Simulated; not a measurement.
```xyz
10

O    -1.012   -0.430   -1.476
C    -0.638    0.159   -0.290
F    -1.682    0.072    0.619
Si    0.933   -0.578    0.517
Se   -0.348    2.048   -0.773
H    -1.049   -1.386   -1.356
H     1.229    0.155    1.770
H     2.053   -0.475   -0.447
H     0.654   -2.013    0.812
H    -0.140    2.449    0.624
```

Total charge 0; spin multiplicity 1.

Question: List the PBE0/def2-TZVPP orbital energies in eV (the Gaussian-basis code of the program). (An estimate is asked.)

Answer: the program gave: Occupied: -12361.79, -1802.91, -1584.59, -1421.63, -1421.60, -1421.54, -674.18, -523.91, -282.56, -215.01, -158.61, -158.51, -158.30, -145.29, -99.94, -99.93, -99.93, -58.63, -58.61, -58.43, -58.35, -58.32, -34.13, -30.02, -21.03, -18.13, -16.57, -15.52, -13.74, -13.30, -12.24, -11.27, -10.60, -10.34, -10.06, -9.73, -8.25, -6.99. Lowest empty: -0.58, 0.34, 0.73, 0.91, 1.11, 1.73, 2.06, 2.49.
